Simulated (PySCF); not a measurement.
Input for PySCF:
```python
from pyscf import gto, scf, dft

mol = gto.Mole()
mol.atom = '''
    O    -0.058927    1.356331   -0.113228
    C    -0.028635    0.025655    0.354399
    H     0.820633    1.739215   -0.027336
    H     0.140125    0.025155    1.453249
    C    -1.320281   -0.614142    0.060291
    C     1.147960   -0.758833   -0.272589
    H     1.050980   -0.752151   -1.355337
    H    -2.037394   -0.100867   -0.545019
    H     2.097487   -0.301894    0.002915
    H    -1.532648   -1.589913    0.446335
    H     1.137967   -1.786270    0.078409
'''
mol.basis = '6-31g**'
mol.charge = 0
mol.spin = 1
mol.verbose = 4
mol.build()

mf = dft.UKS(mol)
mf.xc = 'blyp'
mf = mf.density_fit(auxbasis='def2-universal-jkfit')
mf.kernel()
mf.analyze()
```

**Question.** What is the computed <S^2> (DF-BLYP/6-31G** (PySCF))?

**Answer.** 0.753

**Question.** Predict the total energy from DF-BLYP/6-31G**.

**Answer.** -193.5901 Eh

**Question.** Estimate the nuclear repulsion energy that DF-BLYP/6-31G** returns for this input.

**Answer.** 127.0763 Eh

**Question.** What dipole moment does DF-BLYP/6-31G** give?

**Answer.** 1.53 D

**Question.** What HOMO energy does DF-BLYP/6-31G** give?

**Answer.** -4.02 eV

**Question.** Predict the number of basis functions from DF-BLYP/6-31G**.

**Answer.** 91

These values belong to the state on which the SCF converged, which isn't shown to be the lowest.

**Question.** Roughly what does it cost on one core?

**Answer.** roughly 14 core-seconds.
